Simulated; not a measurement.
Results of a calculation; reference values are marked as such.
At79+, configuration [He] 2s2 2p2. Code: a radial shooting solver on a logarithmic mesh with Libxc functionals. Model: scalar-relativistic Kohn-Sham, r2SCAN, spin-polarised, spherical densities, finite nucleus; open shells are filled with parallel spins first (spin-orbit coupling, left out, can overturn this in heavy ions); meta-GGA in the generalised Kohn-Sham scheme; Fermi nuclear charge, rms radius 5.5391 fm.

Unscreened Slater integrals over Kohn-Sham orbitals (hartree). They are taken over the spin-up orbitals. Empty in this configuration: 3s.

| integral | value |
|---|---|
| F0(2p,2p) | 16.125 |
| F2(2p,2p) | 7.6300 |
| F0(2p,2s) | 15.131 |
| G1(2p,2s) | 8.6934 |
| F0(2p,1s) | 21.965 |
| G1(2p,1s) | 4.3014 |
| F0(2p,3s) | 7.9249 |
| G1(2p,3s) | 0.86024 |
| F0(2s,2s) | 14.526 |
| F0(2s,1s) | 20.696 |
| G0(2s,1s) | 2.2368 |
| F0(2s,3s) | 7.7980 |
| G0(2s,3s) | 0.70055 |
| F0(1s,1s) | 62.682 |
| F0(1s,3s) | 9.3008 |
| G0(1s,3s) | 0.54401 |
| F0(3s,3s) | 6.0780 |

Derived for the open shells (J is the average intra-shell exchange parameter used in DFT+U). 2p: J = F2/5 = 1.526 hartree.

The calculation behind this took 0.06 s of wall time on one thread (processor not recorded).
